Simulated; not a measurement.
Reactions of C3H7NSi, SMILES `C[SiH2]C1C=N1`.

Computed with an electronic-structure code on PBE0-D4/def2-TZVP structures; ΔE is electronic, products minus reactants. CBS: MP2 limit from def2 TZ/QZ plus the TZ coupled-cluster correction, frozen cores. Functionals use def2-TZVPP. Elements past krypton have def2 core potentials. For Ge, Mg, Sb outer-core shells are correlated without core-valence functions, which leaves a few kJ/mol of doubt a bond. Scalar relativity is left out up to krypton. Each species was taken in one conformer, which may not be the lowest.

```
                                                                             reaction  CCSD(T)/CBS(def2) (kcal/mol)
                            `C[SiH2]C1C=N1` + `NC(=O)S` → `C[SiH2]C(N)=O` + `SC1C=N1`                             ?
                   `C[SiH2]C1C=N1` + `[OH][Mg][OH]` → `C[O][Mg][OH]` + `[SiH3]C1C=N1`                          25.0
`C[SiH2]C1C=N1` + `[CH3][Al]([OH])[SiH3]` → `C[SiH2][Al]([CH3])[OH]` + `[SiH3]C1C=N1`                           2.8
                            `C[SiH2]C1C=N1` + `[SiH3]S` → `C[SiH2]S[SiH3]` + `C1=NC1`                         -17.8
                     `C[SiH2]C1C=N1` + `[NH2][GeH3]` → `C[SiH2][NH][GeH3]` + `C1=NC1`                         -15.9
           `C[SiH2]C1C=N1` + `[AlH2][SiH2]Cl` → `[SiH3]C1C=N1` + `[CH3][AlH][SiH2]Cl`                             ?
                        `C[SiH2]C1C=N1` + `[SiH3]SCS` → `CSCS[SiH3]` + `[SiH3]C1C=N1`                           9.8
                                  `C[SiH2]C1C=N1` + `CBNC` → `CBN[SiH2]C` + `CC1C=N1`                             ?
                    `C[SiH2]C1C=N1` + `[F][SbH][SH]` → `C[SiH2][SbH][SH]` + `FC1C=N1`                          14.6
                                    `C[SiH2]C1C=N1` + `CCS` → `CCS[SiH2]C` + `C1=NC1`                         -15.6
```

Fill in the missing values. (An estimate is asked.)

Computed: `C[SiH2]C1C=N1` + `NC(=O)S` → `C[SiH2]C(N)=O` + `SC1C=N1`: +4.7 kcal/mol; `C[SiH2]C1C=N1` + `[AlH2][SiH2]Cl` → `[SiH3]C1C=N1` + `[CH3][AlH][SiH2]Cl`: -0.7 kcal/mol; `C[SiH2]C1C=N1` + `CBNC` → `CBN[SiH2]C` + `CC1C=N1`: -22.6 kcal/mol.

Largest T1 diagnostic: 0.015, for `NC(=O)S`.

Wall times of runs on species here (5 to 15 atoms): PBE0-D4/def2-TZVPP single point (26 runs), 0.6 to 9.6 s each on 2 to 4 threads, plus one NVIDIA H100 GPU for one of the runs; PBE0-D4/def2-TZVP relaxation (26 runs), 7 s to 7.7 min each on 2 to 4 threads, plus one NVIDIA H100 GPU for one of the runs; CCSD(T)/def2-TZVPP single point (26 runs), 2.1 s to 13 min each on 2 to 4 threads, plus one NVIDIA H100 GPU for 2 of the runs; PBE0-D4/def2-TZVP vibrational analysis (25 runs), 14 s to 5.8 min each on 2 to 4 threads. They ran on various AMD EPYC, Arm Neoverse and Intel Xeon processors (where recorded). Some hosts and some GPUs were shared, and the program was a development build.
